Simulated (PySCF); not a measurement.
# A small calculation by hand: dipole moment from atomic charges

In(F)(Cl)2(OH2) (Cl2FH2InO), SMILES O.[F][In]([Cl])[Cl] (of its parts, which are bonded in the computed structure), neutral, multiplicity 1. Atoms are numbered in the order given.

```xyz
7

In     0.1273     0.0403    -0.0658
F      0.8471     1.7711    -0.7189
Cl     1.3564    -1.1147     1.5275
Cl    -1.4669    -0.9585    -1.4447
O     -1.1587     1.6597     0.9101
H     -2.0675     1.7116     0.5835
H     -0.6467     2.3392     0.4241
```
Charge 0, spin multiplicity 1.

Geometry optimised at PBE0-D3(BJ)/def2-SVP. The structure was generated by enumeration; whether it is a known compound was not checked. The def2 effective core potentials stand for the cores of In; spin–orbit coupling is left out.

Charges (e) from PySCF with PBE/def2-TZVP:

```
atom  Mulliken  ESP fit
----  --------  -------
In1      0.945    0.706
F2      -0.470   -0.393
Cl3     -0.321   -0.226
Cl4     -0.339   -0.275
O5      -0.529   -0.578
H6       0.352    0.394
H7       0.361    0.372
```

The dipole moment of the full density is 3.26 D.

Problem. What dipole moment does each set of point charges give, and which comes closer to that of the density?

Solution. 
μ = Σ q r, and 1 e Å = 4.8032 D.
Mulliken: Σ q r = (-0.564, 0.457, 0.152) e Å, |μ| = 3.56 D.
ESP fit: Σ q r = (-0.532, 0.433, 0.150) e Å, |μ| = 3.37 D.
ESP fit comes closer in size. Point charges leave out the atoms' own dipoles (lone pairs, polarised bonds); fits to the potential absorb them, partitions of the density don't.
